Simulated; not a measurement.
Values are calculated unless marked as measured or tabulated.
Pa31+, 60 electrons, occupied as [Kr] 4d10 4f14 (the NIST ground configuration).

Code: a radial shooting solver on a logarithmic mesh with Libxc functionals. Model: Dirac Kohn-Sham, LB94 model potential, spin-unpolarised, spherical densities, finite nucleus; Fermi nuclear charge, rms radius 5.6995 fm.

Energy parts (hartree):
part                   energy
kinetic            32764.9287
electron-nucleus  -67105.8104
Hartree             7932.1239
(The LB94 potential has no energy functional, so no total or exchange-correlation energy is given.)

Orbitals (lengths in bohr, moments of r in powers of bohr; r(90%) holds 90 % of the orbital's charge):
orbital,occ.,eigenvalue (hartree),<r^2>,r(90%)
1s1/2,2,-4186.750,0.0002695,0.0256
2s1/2,2,-807.3047,0.003971,0.0907
2p1/2,2,-780.8980,0.002735,0.0786
2p3/2,4,-646.5531,0.003898,0.0919
3s1/2,2,-227.9024,0.02561,0.220
3p1/2,2,-215.6105,0.02298,0.212
3p3/2,4,-184.6615,0.02904,0.237
3d3/2,4,-164.7013,0.02179,0.212
3d5/2,6,-158.3552,0.02341,0.219
4s1/2,2,-81.29465,0.1179,0.463
4p1/2,2,-75.71925,0.1172,0.465
4p3/2,4,-67.56371,0.1435,0.512
4d3/2,4,-58.50983,0.1413,0.518
4d5/2,6,-56.97383,0.1493,0.531
4f5/2,6,-45.10613,0.1373,0.528
4f7/2,8,-44.69107,0.1408,0.535

The highest occupied level is 4f7/2 at -1216.1 eV. For comparison, the ionisation energy in NIST's Atomic Spectra Database is 1150 eV (theoretical). In exact Kohn-Sham theory the highest level is minus the ionisation energy, but local and semilocal functionals leave it too shallow, through self-interaction and a potential that decays too fast; potentials with the right tail come closer. The density falls to 0.001 e/bohr^3 at r = 1.14 bohr. The electron density at the nucleus is 5.715e+06 e/bohr^3. Summed over all electrons, <r^2> = 4.926 bohr^2, which gives a Langevin (diamagnetic) susceptibility term of -3.9 x 10^-6 cm^3/mol.

The run behind this needed 0.13 s on one thread (processor not recorded).
